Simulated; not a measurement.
Fm23+, 77 electrons, occupied as [Xe] 4f14 5d9.

All-electron calculation, non-relativistic Kohn-Sham, PBE, spin-polarised, spherical densities, point nucleus; open shells are filled with parallel spins first (spin-orbit coupling, left out, can overturn this in heavy ions); relativity is left out, which matters for an element this heavy. Program: a radial shooting solver on a logarithmic mesh with Libxc functionals.

Energy parts (Ry):
| part | energy |
|---|---|
| total | -62208.3805 |
| kinetic | 62198.7694 |
| electron-nucleus | -144418.2201 |
| Hartree | 20964.9108 |
| exchange-correlation | -953.8406 |

Orbitals (lengths in bohr, moments of r in powers of bohr; r(90%) holds 90 % of the orbital's charge):
[
 {"orbital": "1s up", "occ.": "1", "eigenvalue (Ry)": "-8820.424", "<r^4>": "2.341e-07", "r(90%)": "0.0268", "<1/r>": "99.44", "<r>": "0.01511"},
 {"orbital": "1s down", "occ.": "1", "eigenvalue (Ry)": "-8820.424", "<r^4>": "2.341e-07", "r(90%)": "0.0268", "<1/r>": "99.44", "<r>": "0.01511"},
 {"orbital": "2s up", "occ.": "1", "eigenvalue (Ry)": "-1589.449", "<r^4>": "0.00003613", "r(90%)": "0.0965", "<1/r>": "23.66", "<r>": "0.06305"},
 {"orbital": "2s down", "occ.": "1", "eigenvalue (Ry)": "-1589.422", "<r^4>": "0.00003613", "r(90%)": "0.0965", "<1/r>": "23.66", "<r>": "0.06305"},
 {"orbital": "2p up", "occ.": "3", "eigenvalue (Ry)": "-1543.390", "<r^4>": "0.00002229", "r(90%)": "0.0856", "<1/r>": "23.72", "<r>": "0.05312"},
 {"orbital": "2p down", "occ.": "3", "eigenvalue (Ry)": "-1543.368", "<r^4>": "0.00002229", "r(90%)": "0.0856", "<1/r>": "23.72", "<r>": "0.05312"},
 {"orbital": "3s up", "occ.": "1", "eigenvalue (Ry)": "-441.5586", "<r^4>": "0.001129", "r(90%)": "0.227", "<1/r>": "9.395", "<r>": "0.1559"},
 {"orbital": "3s down", "occ.": "1", "eigenvalue (Ry)": "-441.5462", "<r^4>": "0.001129", "r(90%)": "0.227", "<1/r>": "9.395", "<r>": "0.1559"},
 {"orbital": "3p up", "occ.": "3", "eigenvalue (Ry)": "-418.6523", "<r^4>": "0.0009705", "r(90%)": "0.219", "<1/r>": "9.365", "<r>": "0.1475"},
 {"orbital": "3p down", "occ.": "3", "eigenvalue (Ry)": "-418.6405", "<r^4>": "0.0009704", "r(90%)": "0.219", "<1/r>": "9.365", "<r>": "0.1475"},
 {"orbital": "3d up", "occ.": "5", "eigenvalue (Ry)": "-375.8656", "<r^4>": "0.0006079", "r(90%)": "0.196", "<1/r>": "9.324", "<r>": "0.1274"},
 {"orbital": "3d down", "occ.": "5", "eigenvalue (Ry)": "-375.8475", "<r^4>": "0.0006079", "r(90%)": "0.196", "<1/r>": "9.324", "<r>": "0.1274"},
 {"orbital": "4s up", "occ.": "1", "eigenvalue (Ry)": "-145.0778", "<r^4>": "0.02022", "r(90%)": "0.464", "<1/r>": "4.343", "<r>": "0.3267"},
 {"orbital": "4s down", "occ.": "1", "eigenvalue (Ry)": "-145.0609", "<r^4>": "0.02020", "r(90%)": "0.463", "<1/r>": "4.343", "<r>": "0.3267"},
 {"orbital": "4p up", "occ.": "3", "eigenvalue (Ry)": "-134.1755", "<r^4>": "0.02035", "r(90%)": "0.465", "<1/r>": "4.273", "<r>": "0.3245"},
 {"orbital": "4p down", "occ.": "3", "eigenvalue (Ry)": "-134.1568", "<r^4>": "0.02034", "r(90%)": "0.465", "<1/r>": "4.273", "<r>": "0.3245"},
 {"orbital": "4d up", "occ.": "5", "eigenvalue (Ry)": "-113.7820", "<r^4>": "0.02005", "r(90%)": "0.466", "<1/r>": "4.139", "<r>": "0.3173"},
 {"orbital": "4d down", "occ.": "5", "eigenvalue (Ry)": "-113.7588", "<r^4>": "0.02003", "r(90%)": "0.466", "<1/r>": "4.139", "<r>": "0.3173"},
 {"orbital": "4f up", "occ.": "7", "eigenvalue (Ry)": "-85.36340", "<r^4>": "0.01766", "r(90%)": "0.453", "<1/r>": "3.940", "<r>": "0.2975"},
 {"orbital": "4f down", "occ.": "7", "eigenvalue (Ry)": "-85.33989", "<r^4>": "0.01763", "r(90%)": "0.453", "<1/r>": "3.940", "<r>": "0.2974"},
 {"orbital": "5s up", "occ.": "1", "eigenvalue (Ry)": "-60.42057", "<r^4>": "0.2702", "r(90%)": "0.882", "<1/r>": "2.165", "<r>": "0.6334"},
 {"orbital": "5s down", "occ.": "1", "eigenvalue (Ry)": "-60.31897", "<r^4>": "0.2703", "r(90%)": "0.883", "<1/r>": "2.165", "<r>": "0.6334"},
 {"orbital": "5p up", "occ.": "3", "eigenvalue (Ry)": "-55.75316", "<r^4>": "0.3008", "r(90%)": "0.908", "<1/r>": "2.096", "<r>": "0.6481"},
 {"orbital": "5p down", "occ.": "3", "eigenvalue (Ry)": "-55.65158", "<r^4>": "0.3010", "r(90%)": "0.908", "<1/r>": "2.096", "<r>": "0.6481"},
 {"orbital": "5d up", "occ.": "5", "eigenvalue (Ry)": "-47.30785", "<r^4>": "0.3776", "r(90%)": "0.965", "<1/r>": "1.955", "<r>": "0.6801"},
 {"orbital": "5d down", "occ.": "4", "eigenvalue (Ry)": "-47.20750", "<r^4>": "0.3782", "r(90%)": "0.965", "<1/r>": "1.955", "<r>": "0.6802"}
]

The highest occupied level is 5d down at -642.29 eV. Summed over all electrons, <r^2> = 12.34 bohr^2, which gives a Langevin (diamagnetic) susceptibility term of -9.77 x 10^-6 cm^3/mol. The density falls to 0.001 e/bohr^3 at r = 1.64 bohr. The electron density at the nucleus is 7.238e+05 e/bohr^3. The spin density at the nucleus is -1.0267 e/bohr^3 (1s -0.0887, 2s -0.3219, 3s -0.3876, 4s 0.1346, 5s -0.3632).

Cost: the calculation behind this took 0.2 s (wall time) on one thread (processor not recorded).
